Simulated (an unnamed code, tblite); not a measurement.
Removing and adding an electron: TaCp2(NCO)2 (C₁₂H₁₀N₂O₂Ta). The state is a doublet with charge 0. Geometry: PBE-D4/def2-SVP. The unnamed code, gas phase; energy differences of separate SCF runs; the oxidised species is a singlet (the triplet lies 2.23 eV higher at PBE0-D4/def2-TZVP); the reduced species is a singlet (the triplet lies 1.48 eV higher at PBE0-D4/def2-TZVP).

| atom | x (Å) | y (Å) | z (Å) |
| --- | --- | --- | --- |
| Ta1 | 0.0442 | 0.0139 | -0.0533 |
| C2 | -1.8363 | -1.3821 | 0.4537 |
| C3 | -0.9285 | -2.1618 | -0.3352 |
| C4 | -0.9180 | -1.5903 | -1.6534 |
| C5 | -1.7958 | -0.4777 | -1.6679 |
| C6 | -2.3559 | -0.3204 | -0.3654 |
| H7 | -2.1315 | -1.6027 | 1.4840 |
| H8 | -0.3831 | -3.0567 | -0.0149 |
| H9 | -0.2973 | -1.9248 | -2.4915 |
| H10 | -1.9555 | 0.1963 | -2.5164 |
| H11 | -3.0766 | 0.4474 | -0.0599 |
| C12 | -0.3715 | 0.3460 | 2.2804 |
| C13 | -0.1857 | 1.6425 | 1.6971 |
| C14 | 1.1907 | 1.7307 | 1.2958 |
| C15 | 1.8320 | 0.5087 | 1.6168 |
| C16 | 0.8738 | -0.3696 | 2.2069 |
| H17 | -1.2890 | -0.0080 | 2.7602 |
| H18 | -0.9334 | 2.4399 | 1.6190 |
| H19 | 1.6540 | 2.5781 | 0.7794 |
| H20 | 2.8704 | 0.2533 | 1.3796 |
| H21 | 1.0662 | -1.3856 | 2.5713 |
| N22 | 1.7359 | -0.7333 | -0.9402 |
| C23 | 2.7265 | -1.1181 | -1.5214 |
| O24 | 3.7036 | -1.5163 | -2.0782 |
| N25 | 0.1453 | 1.5779 | -1.3768 |
| C26 | 0.2595 | 2.4994 | -2.1542 |
| O27 | 0.3561 | 3.4129 | -2.9157 |

In the def2 sets Ta takes a core potential; there is no spin–orbit coupling. The xTB rows come from tblite. Single mean-field runs in def2-TZVP are fitted with def2-universal-jkfit. No other spin state of charge 0 was run.

Problem. Estimate orbital energies and vertical ionisation energies and electron affinities at: GFN1-xTB; GFN2-xTB; PBE-D4/def2-TZVP; PBE0-D4/def2-TZVP; BHLYP-D4/def2-TZVP.

Solution. 
```csv
level,−HOMO (eV),vertical IE (eV),−LUMO (eV),vertical EA (eV),HOMO–LUMO gap (eV),IE − EA (eV),remarks
GFN1-xTB,–,12.11,–,7.75,–,4.36,–
GFN2-xTB,–,10.97,–,6.31,–,4.66,–
PBE-D4/def2-TZVP,3.77,5.98,3.14,1.13,0.64,4.85,HOMO above zero (-1 singlet)
PBE0-D4/def2-TZVP,4.79,6.16,2.29,1.07,2.50,5.09,HOMO above zero (-1 singlet)
BHLYP-D4/def2-TZVP,5.77,6.20,1.30,0.90,4.47,5.30,–
```

   A HOMO above zero means that the electron is unbound at that level or that self-interaction error raises the level; the energy of removing that electron tells which. HOMO and LUMO are the levels of the spin that leaves or enters (xTB has no such levels and no spin-polarisation term). Other spin states of the ions may lie lower, which would lower the ionisation energy or raise the affinity. Raw xTB energy differences between charge states are shifted by several eV; the methods need an empirical correction for them. Sets without diffuse functions give affinities that are too small.

Wall time of the runs with 27 atoms in the input: BHLYP-D4/def2-TZVP single point in the unnamed code (3 runs), 3.6 to 10 s each on one NVIDIA H100 GPU, with 2 threads; PBE-D4/def2-TZVP single point in the unnamed code (3 runs), 4.1 to 9.1 s each on one NVIDIA H100 GPU, with 2 threads; PBE0-D4/def2-TZVP single point in the unnamed code (3 runs), 3.2 to 10 s each on one NVIDIA H100 GPU, with 2 threads. They ran on 2 threads of AMD EPYC 7R13, plus one NVIDIA H100 GPU. The hosts and some GPUs were shared with other jobs. The unnamed code was a development build.
